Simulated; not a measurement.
Values are calculated unless marked as measured or tabulated.
Sg4+, 102 electrons, occupied as [Rn] 5f14 6d2. Level of theory: Dirac Kohn-Sham, BLYP, spin-unpolarised, spherical densities, finite nucleus; open shells are shared between the two j in proportion to 2j + 1; Fermi nuclear charge, rms radius 5.97 fm (estimated from 0.836 A^(1/3) + 0.57 fm) (a radial shooting solver on a logarithmic mesh with Libxc functionals).

Unscreened Slater integrals over Kohn-Sham orbitals (cm^-1). Large and small components are both included. Empty in this configuration: 7s1/2.

| integral | value |
|---|---|
| F0(6d5/2,6d5/2) | 102140 |
| F2(6d5/2,6d5/2) | 55369 |
| F4(6d5/2,6d5/2) | 37311 |
| F0(6d5/2,6d3/2) | 104520 |
| F2(6d5/2,6d3/2) | 56469 |
| G2(6d5/2,6d3/2) | 56262 |
| G4(6d5/2,6d3/2) | 37919 |
| F0(6d5/2,5f7/2) | 126190 |
| F2(6d5/2,5f7/2) | 38571 |
| F4(6d5/2,5f7/2) | 19536 |
| G1(6d5/2,5f7/2) | 15710 |
| G3(6d5/2,5f7/2) | 13279 |
| G5(6d5/2,5f7/2) | 10455 |
| F0(6d5/2,5f5/2) | 126600 |
| F2(6d5/2,5f5/2) | 37609 |
| F4(6d5/2,5f5/2) | 18775 |
| G1(6d5/2,5f5/2) | 14324 |
| G3(6d5/2,5f5/2) | 12370 |
| G5(6d5/2,5f5/2) | 9807.3 |
| F0(6d5/2,7s1/2) | 88195 |
| G2(6d5/2,7s1/2) | 33434 |
| F0(6d3/2,6d3/2) | 107130 |
| F2(6d3/2,6d3/2) | 57956 |
| F0(6d3/2,5f7/2) | 131660 |
| F2(6d3/2,5f7/2) | 42388 |
| G3(6d3/2,5f7/2) | 15635 |
| G5(6d3/2,5f7/2) | 12194 |
| F0(6d3/2,5f5/2) | 132120 |
| F2(6d3/2,5f5/2) | 41381 |
| G1(6d3/2,5f5/2) | 17452 |
| G3(6d3/2,5f5/2) | 14594 |
| F0(6d3/2,7s1/2) | 89453 |
| G2(6d3/2,7s1/2) | 30560 |
| F0(5f7/2,5f7/2) | 228160 |
| F2(5f7/2,5f7/2) | 114820 |
| F4(5f7/2,5f7/2) | 75788 |
| F6(5f7/2,5f7/2) | 55993 |
| F0(5f7/2,5f5/2) | 231120 |
| F2(5f7/2,5f5/2) | 116300 |
| F4(5f7/2,5f5/2) | 76789 |
| G2(5f7/2,5f5/2) | 116030 |
| G4(5f7/2,5f5/2) | 76640 |
| G6(5f7/2,5f5/2) | 56644 |
| F0(5f7/2,7s1/2) | 101190 |
| G3(5f7/2,7s1/2) | 5770.3 |
| F0(5f5/2,5f5/2) | 234200 |
| F2(5f5/2,5f5/2) | 117940 |
| F4(5f5/2,5f5/2) | 77935 |
| F0(5f5/2,7s1/2) | 101450 |
| G3(5f5/2,7s1/2) | 5552.4 |
| F0(7s1/2,7s1/2) | 80415 |

Run time: the run behind this needed 0.24 s of wall time on one thread (processor not recorded).
